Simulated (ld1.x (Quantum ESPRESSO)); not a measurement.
# What the settings do to the PAW potential of Fr (Z = 87)

Base potential:

ld1.x (Quantum ESPRESSO) 7.5 input, shortened:

```
&input
   title='Fr', zed=87., rel=1, dft='PBE', iswitch=3,
   config='[Rn] 6d0.5 7s0.5 7p0'
 /
 &inputp
   pseudotype=3, lpaw=.true., tm=.true., lloc=-1, rcloc=4.75,
   nlcc=.true.,
   which_augfun='PSQ', rmatch_augfun_nc=.true.
 /
6
6S  1  0   2.00   0.00  2.25  2.55  0.0
7S  2  0   0.50   0.00  2.25  2.55  0.0
6P  2  1   6.00   0.00  3.40  3.55  0.0
7P  3  1   0.00   0.00  3.40  3.55  0.0
6D  3  2   0.50   0.00  4.30  4.75  0.0
6D  3  2   0.00   4.55  4.30  4.75  0.0
 &test
   configts(1)='6s2 6p6 6d0.5 7s0.5 7p0'
 /
```

All-electron outer shells of the reference configuration (PBE, scalar-relativistic, ld1.x):

```
shell  level (eV)  outermost node (bohr)  outermost maximum (bohr)
   5p     -143.90                   0.44                      0.79
   5d      -57.97                   0.47                      0.90
   6s      -28.79                   0.88                      1.58
   6p      -12.54                   1.01                      1.93
   7s       -2.37                   2.12                      4.52
   7p       -0.80                   2.80                      7.18
   6d       -0.44                   1.29                      4.36
```

Cutoffs, loose and tight: the cutoffs (Ry, on a coarse ladder) from which the occupation-weighted sum of valence levels, in a spherical-Bessel basis at the reference potential, stays within 10 and 1 mRy of its value at 400 Ry. They do not see the model core or the augmentation charge, which bear on the density cutoff. Test errors are all-electron minus pseudo excitation energies from the reference, over the configurations 6s2 6p6 6d0 7s1 7p0; 6s2 6p6 6d0 7s0 7p0; 6s2 6p6 6d0 7s0.5 7p0; 6s2 6p6 6d1 7s0 7p0; 6s2 6p5 6d0 7s1 7p0; 6s1 6p6 6d0 7s1 7p0; 6s2 6p6 6d0 7s0 7p1. A dash means not determined; rows that change the core or the reference have their own tests. The largest error is taken over the tests solved by every variant that gives reliable tests at all: 6s2 6p6 6d0 7s0 7p0; 6s2 6p6 6d0 7s0.5 7p0; 6s2 6p6 6d0 7s1 7p0; 6s2 6p6 6d1 7s0 7p0.

A true bound ghost makes a file unfit for plane-wave use even where its test errors are small: the radial tests pick states by their node count and pass the ghost by.

Cutoffs are not given where the Bessel-basis levels miss the radial ones by over 6 mRy, ghosts where they miss by over 20 mRy; a channel whose overlap is not positive is not tested.

A file whose overlap is not positive is unfit for use, and its test errors describe a broken file.

```csv
change,outcome,"cutoff, loose","cutoff, tight",bound ghosts,largest test error (meV)
base,generated,8 Ry,12 Ry,none,+0.8
local potential all-electron potential smoothed inside 2.20 bohr (lloc = -1),"generated, overlap not positive",–,–,"d (p not tested, overlap not positive)",+0.9
local potential all-electron potential smoothed inside 2.70 bohr (lloc = -1),"generated, overlap not positive",–,–,"d (p not tested, overlap not positive)",+1.0
local potential all-electron potential smoothed inside 4.68 bohr (lloc = -1),generated,8 Ry,12 Ry,none,+0.8
local potential all-electron potential smoothed inside 5.52 bohr (lloc = -1),generated,8 Ry,12 Ry,none,+0.8
```

Q: What comes out with this change to the base: local potential all-electron potential smoothed inside 3.40 bohr (lloc = -1)?

A: outcome: generated, overlap not positive; bound ghosts: d (s, p not tested, overlap not positive); largest test error (meV): -2.1. A file whose overlap is not positive is unfit for use, and its test errors describe a broken file.

Q: What comes out with this change to the base: local potential all-electron potential smoothed inside 3.94 bohr (lloc = -1)?

A: outcome: generated; cutoff, loose: 8 Ry; cutoff, tight: 12 Ry; bound ghosts: d; largest test error (meV): -3.1.

Reading the sweep of the rcloc (base included, trends over the rows without a ghost): Bound ghosts are found at 2.2, 2.7, 3.4, 3.94 bohr.

Cost: 7 timed runs behind this took 1.7 to 2.4 s of wall time each (median 1.7 s), on one thread (processor not recorded).
